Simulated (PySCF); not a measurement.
Compounds:
1. SMILES CN/N=C(\C)C(C)(C)C, C$_{7}$H$_{16}$N$_{2}$
2. `Cc1ccc2cnnn2c1`, C$_{7}$H$_{7}$N$_{3}$
3. `C1=CC1C1CC1`, C$_{6}$H$_{8}$
4. SMILES Cc1nnn2ccccc12, C$_{7}$H$_{7}$N$_{3}$
5. `C=C1CC[C@@H]1C`, C$_{6}$H$_{10}$
6. SMILES O[SiH2]OC1=C[C@@H]1F, C$_{3}$H$_{5}$FO$_{2}$Si

All values are calculated (PySCF): GFN2-xTB geometry, GIAO PBE0/pcSseg-1 shieldings. One averaged value for each set of equivalent atoms, gas phase, non-relativistic Hamiltonian, a single conformation.

δ = σ(ref) − σ, references computed at the same level: ¹H, ¹³C vs TMS. Shifts are as computed. Against solution values, carbons near 30 ppm lie about +3 ppm off and those near 130 ppm about +5 ppm. Of 1211 compounds with measured shifts, 218 miss one by over three times the rms of a fit or turn the order of signals round; such compounds aren't used in these exercises. OH and NH positions are gas-phase values without hydrogen bonding to other molecules.

Problem. Which show a ¹³C signal between 60 and 100 ppm?

Solution. 6 (87.3, 71.0: β carbon of an enol-ether or enamine type C=C, three-membered-ring carbon).

Problem. Which show a ¹³C signal between 160 and 185 ppm?

Solution. 5 (164.4: fully substituted alkene carbon).

Problem. Which show a ¹H signal between 4.5 and 6.5 ppm from a carbon-bound hydrogen?

Solution. 5 (5.25, 5.19: hydrogen on a terminal =CH2 carbon); 6 (5.56, 5.01: hydrogen on a β carbon of an enol-ether or enamine type C=C, hydrogen on a three-membered-ring carbon).

Problem. Which give exactly 3 ¹³C signals?

Solution. 6 (δ 146.3, 87.3, 71.0).

Run times: 6 timed runs behind this (PBE0/pcSseg-1 NMR shielding; inputs of 12 to 25 atoms) took 12 s to 2.2 min of wall time each (median 37 s), on one thread of Arm Neoverse N1 or Arm Neoverse V1 (where recorded). Some hosts were shared with other jobs, which can slow a run.
